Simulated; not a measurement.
## Nudged elastic band run: CH$_{4}$BClS

input.yaml

```yaml
crystal:
  periodic: [false, false, false]
  atoms:
    - { symbol: S, position_ang: [0.158677, 1.285219, -1.307569] }
    - { symbol: C, position_ang: [-0.379931, 0.069392, -0.050141] }
    - { symbol: B, position_ang: [0.848257, -0.668449, 0.580685] }
    - { symbol: Cl, position_ang: [0.546988, -1.902559, 1.797823] }
    - { symbol: H, position_ang: [-1.069433, 1.732505, -1.643734] }
    - { symbol: H, position_ang: [-1.057496, -0.678471, -0.488276] }
    - { symbol: H, position_ang: [-0.944308, 0.561395, 0.756328] }
    - { symbol: H, position_ang: [1.989346, -0.456032, 0.298983] }
basis:
  gaussian: { orbitals: "6-31G*" }
hamiltonian:
  xc: r2scan
  dispersion: d4
neb:
  order_check: false
  images: 5
  f_tol: 0.05
  max_iterations: 57
  initial_path: idpp
  final_atoms:
    - { symbol: S, position_ang: [0.30668909, 1.20107641, -1.2942008] }
    - { symbol: C, position_ang: [-0.40957794, 0.08127205, -0.04247352] }
    - { symbol: B, position_ang: [0.61225636, -0.8037485, 0.7369896] }
    - { symbol: Cl, position_ang: [2.33812724, -0.75017164, 0.45012544] }
    - { symbol: H, position_ang: [-0.86547287, 1.73812481, -1.69402093] }
    - { symbol: H, position_ang: [-1.13727676, -0.60738311, -0.50117908] }
    - { symbol: H, position_ang: [-0.97728992, 0.64744066, 0.71330937] }
    - { symbol: H, position_ang: [0.2246448, -1.56361069, 1.57554892] }
```

Command:

```bash
$ dft run input.yaml --threads 1 --pin off --max-ram 2048MiB --backend cpu --events-out ev --progress --plain --runs-dir out
```

Output, in part (warnings, iteration lines, the closing report on the highest movable image, with atoms numbered from 0):

```
NEB end point (image 0): max|allowed force component| = 1.337e-2 eV/Å (the criterion of neb.relax_end_points is 1.000e-2)
NEB end point (image 6): max|allowed force component| = 1.944e-3 eV/Å (the criterion of neb.relax_end_points is 1.000e-2)
NEB iter   1: max|band force component| = 1.236e0 eV/Å  barrier→ = 0.1547 eV  barrier← = 0.1737 eV  Δτ_max = 0.1012 Å  (188 SCF iters)
NEB iter   2: max|band force component| = 4.596e-1 eV/Å  barrier→ = 0.0758 eV  barrier← = 0.0947 eV  CI = image 4  Δτ_max = 0.0808 Å  (144 SCF iters)
NEB iter   3: max|band force component| = 5.293e-1 eV/Å  barrier→ = 0.0759 eV  barrier← = 0.0948 eV  CI = image 4  Δτ_max = 0.0408 Å  (140 SCF iters)
NEB iter   4: max|band force component| = 9.787e-2 eV/Å  barrier→ = 0.0689 eV  barrier← = 0.0879 eV  CI = image 4  Δτ_max = 0.0314 Å  (142 SCF iters)
NEB iter   5: max|band force component| = 8.269e-2 eV/Å  barrier→ = 0.0666 eV  barrier← = 0.0856 eV  CI = image 4  Δτ_max = 0.0820 Å  (147 SCF iters)
NEB iter   6: max|band force component| = 7.995e-2 eV/Å  barrier→ = 0.0634 eV  barrier← = 0.0824 eV  CI = image 4  Δτ_max = 0.0409 Å  (146 SCF iters)
NEB iter   7: max|band force component| = 5.432e-2 eV/Å  barrier→ = 0.0620 eV  barrier← = 0.0809 eV  CI = image 4  Δτ_max = 0.0409 Å  (145 SCF iters)
NEB iter   8: max|band force component| = 4.077e-2 eV/Å  barrier→ = 0.0612 eV  barrier← = 0.0802 eV  CI = image 4  Δτ_max = 0.0000 Å  (361 SCF iters)
Total energy: -25133.55853587 eV, -923.6412400554 hartree
Atom 0 at    -0.238743     0.416568    -1.664655 Å, force    -0.010417    -0.000109     0.019543 eV/Å
Atom 1 at    -0.429444     0.162307     0.155897 Å, force     0.007047     0.006574    -0.017033 eV/Å
Atom 2 at     0.878467    -0.530438     0.680523 Å, force    -0.000783     0.018736     0.011232 eV/Å
Atom 3 at     1.372835    -2.086649     0.037424 Å, force    -0.001242    -0.018743    -0.008765 eV/Å
Atom 4 at    -1.187568     1.370234    -1.778183 Å, force     0.008950     0.000348    -0.004051 eV/Å
Atom 5 at    -1.311637    -0.464568     0.346529 Å, force    -0.002410    -0.008372    -0.001234 eV/Å
Atom 6 at    -0.571297     1.132144     0.642788 Å, force    -0.003254    -0.003914     0.002403 eV/Å
Atom 7 at     1.579487    -0.056598     1.523776 Å, force     0.002107     0.005480    -0.002095 eV/Å
Dipole moment:    -0.320581     0.288630     0.296742 e Å
```

The run converged. A vibrational analysis at the climbing image gives one clearly imaginary mode, 153i cm⁻¹: a first-order saddle point.

Final band (atoms are numbered from 1 in the order of the input):

```csv
image,path coordinate (Å),energy (eV),dihedral H6–C2–B3–Cl4 (°)
0,0.00,0.000,-56
1,0.76,0.008,-27
2,1.52,0.037,1
3,2.28,0.045,30
4,3.04,0.061,61
5,3.80,0.019,90
6,4.55,-0.019,124
```

Time of the run: 3.3 min on 1 thread of Arm Neoverse V1, on a shared host, peak memory 0.25 GiB.
